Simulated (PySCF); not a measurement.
How methods differ on the interval between two levels of At⁺

At⁺ [Xe] 4f14 5d10 6s2 6p4 [3P2, M_J = 2] → At⁺ [Xe] 4f14 5d10 6s1 6p5 [3P2, M_J = 2], as a difference of total energies. Calculation: PySCF 2.14, in x2c-TZVPall-2c (11s11p9d3f, 110 functions); the two-component X2C-1e Hamiltonian. Correlated levels: [Kr] 4d10 4f14 frozen; the 24 highest virtual spinors dropped. "Screened" scales the spin-orbit matrix elements by Boettger's factors to mimic the two-electron term; Breit and QED terms are absent.

```json
{"method": "GHF (screened spin-orbit)", "interval between two levels (cm⁻¹)": "120380"}
{"method": "GMP2 (screened spin-orbit)", "interval between two levels (cm⁻¹)": "112300"}
```

The labels give the starting determinants; with spin-orbit coupling the two ends relaxed to ⟨J²⟩ = 6.03, ⟨L²⟩ = 3.07, ⟨S²⟩ = 1.84 and ⟨J²⟩ = 6.02, ⟨L²⟩ = 2.27, ⟨S²⟩ = 2.28.
